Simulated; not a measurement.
Calculated with an electronic-structure code (gas phase, PBE0-D4/def2-TZVP geometries, no zero-point term in ΔE). CCSD(T)/CBS is the MP2 limit (def2-TZVPP, def2-QZVPP) plus CCSD(T) − MP2 in def2-TZVPP, frozen cores. DFT in def2-TZVPP. B3LYP here is the variant with VWN-RPA as its local correlation; programs differ in this. def2 core potentials past Kr. For In outer-core shells are correlated without core-valence functions, which leaves a few kJ/mol of doubt a bond. Each species was taken in one conformer, which may not be the lowest.

`C=C([SiH3])[SiH2][SiH3]` + `[NH2][InH][OH]` → `[OH][InH][NH][SiH3]` + `C=C[SiH2][SiH3]`  (ligand exchange at the Si–C bond)

```csv
level,ΔE (kJ/mol),difference from CCSD(T)/CBS
PBE-D4,-43.7,11.9
r2SCAN-D4,-53.0,2.6
PBE0-D4,-48.1,7.5
B3LYP-D4,-52.2,3.4
ωB97X-V,-54.5,1.1
ωB97M-V,-54.3,1.3
B2PLYP,-58.8,-3.2
PBE,-48.2,7.4
r2SCAN,-54.4,1.2
PBE0,-52.3,3.3
B3LYP,-59.4,-3.8
HF/def2-TZVPP,-72.6,-17.0
MP2/def2-TZVPP,-55.7,-0.1
SCS-MP2/def2-TZVPP,-59.4,-3.8
CCSD/def2-TZVPP,-59.3,-3.7
CCSD(T)/def2-TZVPP,-56.5,-0.9
HF/def2-QZVPP,-73.1,-17.5
MP2/def2-QZVPP,-55.4,0.2
SCS-MP2/def2-QZVPP,-59.1,-3.5
HF/CBS(def2),-73.2,-17.6
MP2/CBS(def2),-54.8,0.8
CCSD/CBS(def2),-58.3,-2.7
CCSD(T)/CBS,-55.6,0
```

Largest T1 diagnostic among the species: 0.016.

The D4 term adds +7.2 kJ/mol with B3LYP and +4.2 kJ/mol with PBE0; it sums over pairs of atoms, weighted by their polarisabilities, and B3LYP, whose exchange is more repulsive, gets the larger term. From PBE to PBE0 (25 % exact exchange), in def2-TZVPP and without D4, ΔE moves by −4.1 kJ/mol.

CCSD(T)/CBS has its own doubt, a few kJ/mol and more with outer-core shells, so smaller differences from it don't rank the levels.

Wall times of runs on species here (7 to 15 atoms): PBE-D4/def2-TZVPP single point (4 runs), 1.7 to 2.6 s each on 2 to 4 threads, plus one NVIDIA H100 GPU for one of the runs; PBE0-D4/def2-TZVP vibrational analysis (3 runs), 55 s to 2.3 min each on 2 to 4 threads. They ran on AMD EPYC 7R13 or Intel Xeon Platinum 8175M (where recorded). Some hosts and some GPUs were shared, and the program was a development build.
